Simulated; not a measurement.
Values are calculated unless marked as measured or tabulated.
Problem. Coulomb parameter of the 5f shell of the curium ion Cm2+ in the model configuration [Rn] 5f7 7s1, as a second difference U = [E(n + 0.5) + E(n - 0.5) - 2 E(n)] / (0.5)^2 with all orbitals relaxed. "Bare": the charge of the atom changes with n. "Screened": the 7s shell takes up the change at fixed total charge, which measures U(5f,5f) + U(7s,7s) - 2 U(5f,7s). Code: a radial shooting solver on a logarithmic mesh with Libxc functionals. Model: Dirac Kohn-Sham, PBE, spin-unpolarised, spherical densities, point nucleus; open shells are shared between the two j in proportion to 2j + 1. Estimate both.

Solution. U(bare) = 13.696 eV, U(screened by 7s) = 3.995 eV.

Timing: 5 timed runs behind this took 0.2 to 0.21 s of wall time each (median 0.21 s), on one thread (processor not recorded).
